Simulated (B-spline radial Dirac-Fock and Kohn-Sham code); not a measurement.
# K emission of Ra⁴⁺

System: radium as Ra⁴⁺ in the configuration [Xe] 4f14 5d10 6s2 6p4.

Model: a relativistic independent-particle model: LDA orbitals of the hole state, radiative multipoles to third order, Auger rates from the Coulomb interaction with a continuum orbital, Dirac-Fock energies. Program: a radial B-spline solver.

```csv
line,multipole,energy (eV),width (meV),share (%)
K-L1,M1,84670.6,62.6,0.0825
K-L2,E1,85425.3,22500,29.7
K-L3,E1,88464.8,36800,48.5
K-M1,M1,99080.0,19.9,0.0263
K-M2,E1,99419.4,4130,5.45
K-M3,E1,100117.8,8120,10.7
K-M4,E2,100659.0,133,0.176
K-M5,E2,100801.7,156,0.206
K-N2,E1,102845.4,1020,1.34
K-N3,E1,103024.7,2050,2.70
K-N4,E2,103268.2,37.8,0.0498
K-N5,E2,103301.5,44.3,0.0583
K-O2,E1,103711.1,230,0.303
K-O3,E1,–,459,0.605
K-P2,E1,103897.2,28.9,0.0381
K-P3,E1,103904.3,58.2,0.0767
```

The listed lines hold 100.0 % of the radiative rate. A dash stands for an energy that rests on an unreliable hole state. The radiative width is 75.9 eV in the length form and 77.6 eV in the velocity form; the two differ because the transition energies are not eigenvalue differences of the potential that gave the orbitals. Kα2/Kα1 is 0.611 and Kβ/Kα is 0.278.

Values without a named source are computed, but for edge energies of neutral atoms, which are taken from tables.
